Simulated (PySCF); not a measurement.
Ga(H)2(Me)(NH3) (CH₈GaN), SMILES N.[GaH2][CH3] (of its parts, which are bonded in the computed structure), neutral, multiplicity 1. Atoms are numbered in the order given.

```xyz
11

Ga    -0.4832     0.1329     0.0000
H     -1.2659    -0.1221     1.3595
H     -1.2659    -0.1221    -1.3595
C      1.0031     1.4725     0.0000
H      0.5913     2.4956     0.0000
H      1.6429     1.3823    -0.8942
H      1.6429     1.3823     0.8942
N      0.7018    -1.7038     0.0000
H      1.3020    -1.7575    -0.8251
H      0.0997    -2.5291     0.0000
H      1.3020    -1.7575     0.8251
```

Coordinates come from a B3LYP-D3(BJ)/def2-SVP optimisation. The structure was generated by enumeration; whether it is a known compound was not checked.

All values below come from B3LYP-D3(BJ)/def2-SVP (PySCF).

Frequencies are harmonic and unscaled.

| mode | ν (cm⁻¹) | IR (km/mol) | Raman (Å⁴/amu) | depolarisation | moving atoms (share of kinetic energy) |
|---|---|---|---|---|---|
| 1 | 93 | 0.0 | 0.0 | – | H 97 % |
| 2 | 102 | 0.2 | 0.1 | 0.75 | H 96 % |
| 3 | 131 | 3.9 | 1.4 | 0.75 | H 33 %, C 29 %, N 23 %, Ga 14 % |
| 4 | 314 | 17.9 | 1.1 | 0.18 | N 65 %, Ga 20 %, H 15 % |
| 5 | 356 | 7.3 | 2.7 | 0.75 | H 97 % |
| 6 | 423 | 19.2 | 5.4 | 0.75 | H 99 % |
| 7 | 490 | 15.7 | 0.6 | 0.17 | H 89 % |
| 8 | 544 | 26.6 | 13.7 | 0.22 | C 61 %, H 23 %, Ga 16 % |
| 9 | 663 | 41.3 | 12.1 | 0.75 | H 85 %, N 13 % |
| 10 | 679 | 81.6 | 7.3 | 0.74 | H 85 %, N 8 % |
| 11 | 742 | 173.0 | 3.8 | 0.75 | H 85 %, C 12 % |
| 12 | 756 | 169.8 | 16.2 | 0.73 | H 98 % |
| 13 | 761 | 72.9 | 3.9 | 0.75 | H 79 %, C 18 % |
| 14 | 1175 | 136.9 | 1.4 | 0.14 | H 83 %, N 17 % |
| 15 | 1218 | 4.3 | 2.3 | 0.11 | H 81 %, C 19 % |
| 16 | 1437 | 1.4 | 11.0 | 0.74 | H 95 % |
| 17 | 1442 | 0.4 | 13.8 | 0.75 | H 95 % |
| 18 | 1624 | 18.0 | 6.4 | 0.74 | H 95 % |
| 19 | 1625 | 19.8 | 6.5 | 0.75 | H 95 % |
| 20 | 1867 | 355.7 | 64.7 | 0.75 | H 98 % |
| 21 | 1882 | 168.9 | 206.0 | 0.08 | H 99 % |
| 22 | 3013 | 18.6 | 137.8 | 0.00 | H 97 % |
| 23 | 3100 | 25.3 | 88.3 | 0.75 | H 91 %, C 9 % |
| 24 | 3102 | 17.7 | 100.9 | 0.73 | H 91 %, C 9 % |
| 25 | 3465 | 13.5 | 91.8 | 0.00 | H 98 % |
| 26 | 3587 | 34.2 | 42.7 | 0.75 | H 92 %, N 8 % |
| 27 | 3588 | 37.1 | 48.2 | 0.75 | H 92 %, N 8 % |
